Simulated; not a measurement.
Program: an electronic-structure code. Geometries: PBE0-D4/def2-TZVP. ΔE: electronic, gas phase. CBS: MP2 limit from def2 TZ/QZ plus the TZ coupled-cluster correction, frozen cores. DFT in def2-TZVPP. One conformer a species, not always the lowest.

Consider the formal exchange of groups at the Al–F bond: `[CH3][Al]([F])[CH2]F` + `FC1NCN1` → `[CH3][AlH][CH2]F` + `FC1(F)NCN1`.

| level | ΔE (kJ/mol) |
| --- | --- |
| ωB97X-V | 206.2 |
| MP2/def2-QZVPP | 231.5 |

(1) What does CCSD(T)/CBS give? (An estimate is asked.)

Largest T1 diagnostic among the species: 0.012.

Results:

(1) The calculation gave: +223.0 kJ/mol. The listed levels differ from it by -16.8, 8.5 kJ/mol.

In def2-TZVPP, CCSD(T) changes the Hartree–Fock value by +8.9 kJ/mol (the triples alone add −0.7 kJ/mol) and MP2 changes it by +19.5 kJ/mol.

CCSD(T)/CBS has its own doubt, a few kJ/mol and more with outer-core shells, so smaller differences from it don't rank the levels.

Wall times of runs on species here: PBE0-D4/def2-TZVP vibrational analysis (2 runs), 78 s to 2.3 min each. They ran on 2 to 4 threads of Arm Neoverse V2 (where recorded). Some shared hosts; development build.
